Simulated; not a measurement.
Po+, configuration [Xe] 4f14 5d9 6s1.5 6p4.5 (fractional occupations, a model configuration). Calculated with a radial shooting solver on a logarithmic mesh with Libxc functionals: Dirac Kohn-Sham, PBE, spin-unpolarised, spherical densities, finite nucleus; open shells fill j = l - 1/2 first; Fermi nuclear charge, rms radius 5.5628 fm.

Normalised radial functions P(r) = r R(r) (large component), r in bohr:

r,5p1/2,6s1/2,6p3/2
0.001735,0.0247,0.0593,0.0018
0.002352,0.0342,0.0707,0.0031
0.003162,0.0474,0.0818,0.0053
0.004285,0.0670,0.0915,0.0091
0.005808,0.0949,0.0968,0.0151
0.007871,0.1338,0.0933,0.0246
0.01067,0.1853,0.0757,0.0388
0.01446,0.2478,0.0391,0.0583
0.01959,0.3115,-0.0177,0.0819
0.02655,0.3518,-0.0858,0.1040
0.03599,0.3265,-0.1395,0.1121
0.04877,0.1860,-0.1375,0.0877
0.0661,-0.0827,-0.0463,0.0167
0.08887,-0.3781,0.1054,-0.0835
0.1204,-0.4897,0.2091,-0.1546
0.1632,-0.1857,0.1132,-0.1042
0.2212,0.4138,-0.1557,0.0755
0.2998,0.7186,-0.2947,0.2208
0.4063,0.2287,-0.0434,0.1234
0.5507,-0.7277,0.3635,-0.1760
0.7463,-1.2779,0.3835,-0.3510
1.011,-1.0530,-0.1247,-0.1479
1.371,-0.5017,-0.6890,0.3050
1.843,-0.1440,-0.8396,0.6504
2.498,-0.0215,-0.5937,0.6956
3.385,-0.0014,-0.2586,0.4796
4.588,0.0000,-0.0664,0.2193
6.218,0.0000,-0.0089,0.0620
8.427,0.0000,-0.0005,0.0093

5p1/2: eigenvalue -140.73 eV, 3 radial nodes at r = 0.0609, 0.180, 0.439 bohr, <r> = 0.856 bohr, 90 % of the charge inside 1.23 bohr. 6s1/2: eigenvalue -27.242 eV, 5 radial nodes at r = 0.0180, 0.0728, 0.187, 0.419, 0.953 bohr, <r> = 1.96 bohr, 90 % of the charge inside 2.82 bohr. 6p3/2: eigenvalue -13.581 eV, 4 radial nodes at r = 0.0697, 0.197, 0.465, 1.13 bohr, <r> = 2.59 bohr, 90 % of the charge inside 3.80 bohr.

Run time: the calculation behind this took 0.22 s on one thread (processor not recorded).
